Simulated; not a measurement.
A set of 12 reactions (redistribution), with CCSD(T)/CBS values in kJ/mol:

| reaction | ΔE |
| --- | --- |
| `CN[BH][AlH2]` + `[OH][AlH][Cl]` → `[AlH2][BH]Cl` + `C[NH][AlH][OH]` | 137.2 |
| `N[SiH2]B[CH2][AlH2]` + `[CH3][GeH2][CH3]` → `CB[SiH2]N` + `[CH3][GeH2][CH2][AlH2]` | 63.3 |
| `[SiH3][SiH2][SeH]` + `CO[CH2][AlH2]` → `COC[SeH]` + `[AlH2][SiH2][SiH3]` | 64.4 |
| `O[Si](O)(F)N[SiH2]Cl` + `F[SiH](Cl)[NH][GeH2][Cl]` → `O[Si](O)(F)N[SiH2]F` + `[Cl][GeH2][NH][SiH](Cl)Cl` | 5.1 |
| `BO[SiH](S)Cl` + `CN1C[SiH2]1` → `BN1C[SiH2]1` + `CO[SiH](S)Cl` | 18.2 |
| `C#C[SiH2]P` + `O=C=[N][AlH][Cl]` → `O=C=NP` + `C#C[SiH2][AlH][Cl]` | 176.0 |
| `C[Si@H]1C[C@H]1F` + `C[Si]Br` → `F[C@H]1C[Si@@H]1Br` + `C[Si]C` | 56.2 |
| `O[B](F)[GeH3]` + `F[Si](Cl)(Cl)Cl` → `Cl[Si](Cl)(Cl)[GeH3]` + `OB(F)F` | -28.0 |
| `OC(F)[SiH2]S` + `CBCl` → `OC(F)[SiH3]` + `SCBCl` | 129.2 |
| `O[Si](O)(F)N[SiH2]Cl` + `F[SiH2][SiH2]F` → `O[Si](O)(F)[SiH2]F` + `F[SiH2]N[SiH2]Cl` | 4.7 |
| `O[SiH](I)CF` + `[CH3][AlH][OH]` → `C[SiH](O)I` + `[OH][AlH][CH2]F` | 0.7 |
| `O[B](F)[GeH3]` + `F[SiH2]O[SiH2][SiH3]` → `OB(F)[SiH2][SiH3]` + `F[SiH2][O][GeH3]` | 64.0 |

Gas-phase electronic energies from the program, PBE0-D4/def2-TZVP geometries. CBS: MP2 limit from def2 TZ/QZ plus the TZ coupled-cluster correction, frozen cores. This one scheme is used for every species. DFT in def2-TZVPP. B3LYP here is the variant with VWN-RPA as its local correlation; programs differ in this. Elements past krypton have def2 core potentials. For Br, Ge, I, Se outer-core shells are correlated without core-valence functions, which leaves a few kJ/mol of doubt a bond. Scalar relativity is left out up to krypton. Each species was taken in one conformer, which may not be the lowest. Close contacts that the SMILES don't draw, and that count in the energies: H···Al 1.86 Å in `N[SiH2]B[CH2][AlH2]`.

Problem. Give the mean, mean absolute and largest difference (level minus CCSD(T)/CBS, kJ/mol) for: PBE-D4, r2SCAN-D4, PBE0-D4, ωB97X-V, ωB97M-V, B2PLYP, r2SCAN, B3LYP, SCS-MP2/def2-TZVPP, CCSD/def2-TZVPP, HF/def2-QZVPP, MP2/def2-QZVPP, HF/CBS(def2), CCSD/CBS(def2). (Estimate.)

Solution. Computed: 
| level | mean | mean absolute | largest |
| --- | --- | --- | --- |
| PBE-D4 | -2.5 | 7.2 | -17.8 |
| r2SCAN-D4 | 1.2 | 3.9 | 9.3 |
| PBE0-D4 | -1.5 | 5.2 | -10.8 |
| ωB97X-V | -1.7 | 2.2 | -6.4 |
| ωB97M-V | 1.0 | 2.1 | 6.0 |
| B2PLYP | -1.0 | 1.9 | -4.3 |
| r2SCAN | 1.1 | 3.7 | 8.7 |
| B3LYP | -2.3 | 3.5 | -9.1 |
| SCS-MP2/def2-TZVPP | -1.1 | 1.8 | -5.5 |
| CCSD/def2-TZVPP | -1.5 | 2.1 | -5.6 |
| HF/def2-QZVPP | -3.3 | 7.0 | -34.5 |
| MP2/def2-QZVPP | 1.6 | 2.5 | 7.8 |
| HF/CBS(def2) | -3.3 | 7.0 | -34.5 |
| CCSD/CBS(def2) | -0.3 | 1.6 | -6.8 |

The largest T1 diagnostic in the set is 0.017, for `O=C=NP` (customary mark 0.02).

CCSD(T)/CBS is a level of theory with its own doubt, and the functionals carry their triple-zeta basis error, so these figures describe this set and don't rank the functionals.

Wall times of runs on species here (5 to 14 atoms): PBE-D4/def2-TZVPP single point (46 runs), 0.75 to 7 s each on 2 to 4 threads, plus one NVIDIA H100 GPU for 4 of the runs; r2SCAN-D4/def2-TZVPP single point (46 runs), 1.4 to 12 s each on 2 to 4 threads, plus one NVIDIA H100 GPU for 4 of the runs; B97M-V/def2-TZVPP single point (30 runs), 1.9 to 15 s each on 2 to 4 threads; MP2/def2-QZVPP single point (42 runs), 4.3 to 40 s each on 2 to 4 threads, plus one NVIDIA H100 GPU for 5 of the runs; CCSD(T)/def2-QZVPP single point (4 runs), 9 s to 3.2 min each on 2 to 4 threads, plus one NVIDIA H100 GPU for 2 of the runs; PBE0-D4/def2-TZVP vibrational analysis (30 runs), 18 s to 4.2 min each on 2 to 4 threads, plus one NVIDIA H100 GPU for one of the runs. They ran on various AMD EPYC, Arm Neoverse and Intel Xeon processors (where recorded). Some hosts and some GPUs were shared with other jobs. The program was a development build.
